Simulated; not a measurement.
Reaction (substitution at a C–C bond): `CC=C=O` + `N=C=[Se]` → `CN=C=[Se]` + `C=C=O`

Computed with an electronic-structure code on PBE0-D4/def2-TZVP structures; ΔE is electronic, products minus reactants. CCSD(T)/CBS adds triple-zeta CCSD(T) − MP2 to the extrapolated MP2 energy (def2 sets, frozen cores). This one scheme is used for every species. DFT in def2-TZVPP. For Se outer-core shells are correlated without core-valence functions, which leaves a few kJ/mol of doubt a bond. Scalar relativity is left out up to krypton. One conformer a species, not always the lowest.

`CC=C=O`:

```xyz
8

C     0.583   -0.499   -0.599
C    -0.033    0.129    0.619
C    -1.117    0.858    0.584
O    -2.080    1.506    0.550
H     1.604   -0.138   -0.753
H     0.623   -1.587   -0.503
H     0.010   -0.265   -1.497
H     0.410   -0.004    1.599
```

`N=C=[Se]`:

Cartesian coordinates in Å:
```
N 0.162 -0.728 0.413
C -0.247 0.243 -0.142
Se -0.979 1.586 -0.914
H 1.064 -1.101 0.643
```

`CN=C=[Se]`:

```xyz
7

C    -0.558   -0.696   -0.495
N     0.208    0.261    0.183
C     0.848    1.058    0.751
Se    1.797    2.241    1.592
H    -0.440   -1.676   -0.025
H    -1.616   -0.421   -0.469
H    -0.239   -0.767   -1.537
```

`C=C=O`:

```xyz
5

C     0.318   -0.061   -0.434
C    -0.450    0.086    0.613
O    -1.129    0.216    1.540
H     1.202   -0.677   -0.363
H     0.058    0.436   -1.357
```

```
             level  ΔE (kJ/mol)
       LDA (SPW92)          4.6
           BLYP-D4          5.9
              PBE0          3.7
    MP2/def2-TZVPP          5.7
SCS-MP2/def2-TZVPP          3.3
     HF/def2-QZVPP        -11.6
SCS-MP2/def2-QZVPP          3.9
    CCSD/CBS(def2)          4.1
```

What does CCSD(T)/CBS give? (An estimate is asked.)

The program gave: +8.5 kJ/mol. The listed levels differ from it by -3.9, -2.6, -4.8, -2.8, -5.2, -20.1, -4.6, -4.4 kJ/mol.

What do rigid-rotor, harmonic-oscillator terms from PBE0-D4/def2-TZVP frequencies (298.15 K, 1 bar) make of the CCSD(T)/CBS value? (Best estimate.)

The calculation gave: ΔZPE = -0.3 kJ/mol, ΔH = +9.7 kJ/mol, ΔS = 12 J/(mol·K), ΔG = +6.1 kJ/mol. Modes under 50 cm⁻¹ make the entropy rough.

Largest T1 diagnostic among the species: 0.016.

At CCSD(T), def2-SVP lies −5.8 kJ/mol from the extrapolated value and def2-TZVPP −1.0 kJ/mol. Leaving LDA and LC-ωPBE aside and taking each functional with its dispersion term where it has one, the values, not all of them listed here, spread over 12.7 kJ/mol, from BHLYP-D4 to B97M-V.

CCSD(T)/CBS has its own doubt, a few kJ/mol and more with outer-core shells, so smaller differences from it don't rank the levels.

Wall-clock times of runs on species here (4 to 8 atoms): BLYP-D4/def2-TZVPP single point (4 runs), 0.7 to 2.4 s each; PBE0-D4/def2-TZVPP single point (4 runs), 0.8 to 3.3 s each; LC-wPBE/def2-TZVPP single point (3 runs), 1.3 to 2.9 s each; MP2/def2-QZVPP single point (3 runs), 6 to 21 s each; CCSD(T)/def2-TZVPP single point (4 runs), 5.5 to 91 s each; CCSD(T)/def2-QZVPP single point, 61 s. They ran on 2 threads of Arm Neoverse V1 or Arm Neoverse V2 (where recorded). Some hosts were shared, so the times are rough. The program was a development build.
